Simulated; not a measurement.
Isolated molecules relaxed with PBE0-D4/def2-TZVP; ΔE leaves out vibrations. CBS: MP2 limit from def2 TZ/QZ plus the TZ coupled-cluster correction, frozen cores. This one scheme is used for every species. Functionals use def2-TZVPP. B3LYP here is the variant with VWN-RPA as its local correlation; programs differ in this. One conformer a species, not always the lowest.

Consider the ligand exchange at the Si–O bond: `C[SiH](O)O` + NH₃ → `C[SiH](N)O` + H₂O.

`C[SiH](O)O`:

Z-matrix (Å, degrees):
```
C
Si 1 1.852
H 1 1.093 2 111.0
H 1 1.093 2 110.6 3 119.4
H 1 1.092 2 110.8 3 -120.4
O 2 1.647 1 105.2 3 -58.4
O 2 1.646 1 112.8 3 64.2
H 2 1.484 1 113.0 3 -179.4
H 6 0.958 2 117.2 1 -175.7
H 7 0.958 2 117.6 1 -54.3
```

NH₃:

Cartesian coordinates in Å:
```
N 0.249 -0.029 0.128
H 0.355 0.148 -0.863
H -0.322 -0.860 0.222
H -0.282 0.741 0.513
```

`C[SiH](N)O`:

```xyz
11

C     0.604   -1.322    0.139
Si   -0.584    0.112    0.126
N     0.025    1.249   -1.006
O    -0.757    0.829    1.601
H     0.311   -2.048    0.900
H     0.613   -1.837   -0.826
H     1.623   -0.994    0.359
H    -1.965   -0.358   -0.160
H    -0.517    2.046   -1.297
H     0.664    0.959   -1.727
H    -0.016    1.363    1.892
```

H₂O:

```xyz
3

O     0.311   -0.210    0.104
H    -0.614   -0.420    0.255
H     0.303    0.630   -0.358
```

| level | ΔE (kJ/mol) |
| --- | --- |
| r2SCANh-D4 | 51.7 |
| ωB97X-V | 51.0 |
| PBE-QIDH | 49.5 |
| revPBE | 50.4 |
| B3LYP | 53.9 |
| BHLYP | 54.5 |
| HF/def2-TZVPP | 57.0 |
| MP2/def2-QZVPP | 48.4 |

Task: What does CCSD(T)/CBS give? (Best estimate.)

Result: the program gave: +48.0 kJ/mol. The listed levels differ from it by 3.7, 3.0, 1.5, 2.4, 5.9, 6.5, 9.0, 0.4 kJ/mol.

Largest T1 diagnostic among the species: 0.011.

At CCSD(T), def2-SVP lies +3.4 kJ/mol from the extrapolated value and def2-TZVPP +2.8 kJ/mol. Leaving LDA and LC-ωPBE aside and taking each functional with its dispersion term where it has one, the values, not all of them listed here, spread over 9.3 kJ/mol, from revPBE-D4 to B97M-V. In def2-TZVPP, CCSD(T) changes the Hartree–Fock value by −6.2 kJ/mol (the triples alone add −0.5 kJ/mol) and MP2 changes it by −6.9 kJ/mol.

CCSD(T)/CBS has its own doubt, a few kJ/mol and more with outer-core shells, so smaller differences from it don't rank the levels.

Wall-clock times of runs on species here (3 to 11 atoms): LC-wPBE/def2-TZVPP single point, 0.75 s; PBE0-D4/def2-TZVPP single point (4 runs), 0.2 to 3.5 s each; r2SCANh-D4/def2-TZVPP single point (4 runs), 0.4 to 6.5 s each; wB97X-V/def2-TZVPP single point (4 runs), 0.5 to 10 s each; MP2/def2-QZVPP single point (2 runs), 15 to 26 s each; PBE0-D4/def2-TZVP vibrational analysis (4 runs), 0.8 s to 2.5 min each. They ran on 2 threads of AMD EPYC 7R13 (where recorded). Some hosts were shared with other jobs. The program was a development build.
